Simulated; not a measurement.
Start from `Fc1ccco1` and change one atom or group to get `O=Cc1ccco1`.

PBE0-D4/def2-TZVP geometries, multiplicity 1. Each molecule was computed in one conformer, which needn't be the lowest.

| property | `Fc1ccco1` |
| --- | --- |
| HOMO–LUMO gap (ωB97M-V/def2-TZVPP) / eV | 11.30 |
| zero-point energy (PBE0-D4/def2-TZVP) / kJ/mol | 164.4 |
| HOMO–LUMO gap (PBE0/def2-TZVPP) / eV | 6.97 |
| size of the dipole moment (B3LYP/def2-TZVPP) / D | 1.61 |
| LUMO energy (PBE0/def2-TZVPP) / eV | 0.32 |
| HOMO energy (B3LYP/def2-TZVPP) / eV | -6.46 |

Question: Give the same properties after the change, and the shifts. (Estimate.)

Answer: the program gave:
| property | `O=Cc1ccco1` | shift |
| --- | --- | --- |
| HOMO–LUMO gap (ωB97M-V/def2-TZVPP) / eV | 9.60 | -1.70 |
| zero-point energy (PBE0-D4/def2-TZVP) / kJ/mol | 210.0 | 45.6 |
| HOMO–LUMO gap (PBE0/def2-TZVPP) / eV | 5.43 | -1.54 |
| size of the dipole moment (B3LYP/def2-TZVPP) / D | 3.68 | 2.07 |
| LUMO energy (PBE0/def2-TZVPP) / eV | -1.83 | -2.15 |
| HOMO energy (B3LYP/def2-TZVPP) / eV | -7.08 | -0.62 |

With PBE0 the HOMO falls by 0.61 eV and the LUMO falls by 2.15 eV, so the gap narrows by about 1.54 eV. PBE moves the HOMO by -0.38 eV and ωB97M-V by -0.49 eV. The zero-point energy changes by 45.6 kJ/mol with +6 modes. Dipoles are sizes alone; their direction can turn.

B3LYP here is the variant with VWN-RPA as its local correlation; programs differ in this.

Positive LUMOs are unbound, so they and the gaps depend on the basis.

Wall times of runs on species here (9 to 11 atoms): PBE0-D4/def2-TZVPP single point (2 runs), 3.4 to 4 s each; B97M-V/def2-TZVPP single point (2 runs), 11 to 13 s each; wB97M-V/def2-TZVPP single point (2 runs), 14 to 16 s each; PBE0-D4/def2-TZVP relaxation (2 runs), 27 to 40 s each; PBE0-D4/def2-TZVP vibrational analysis (2 runs), 3 to 4.2 min each. They ran on 4 threads of Arm Neoverse N1 or Arm Neoverse V1. The hosts were shared, so the times are rough. The program was a development build.
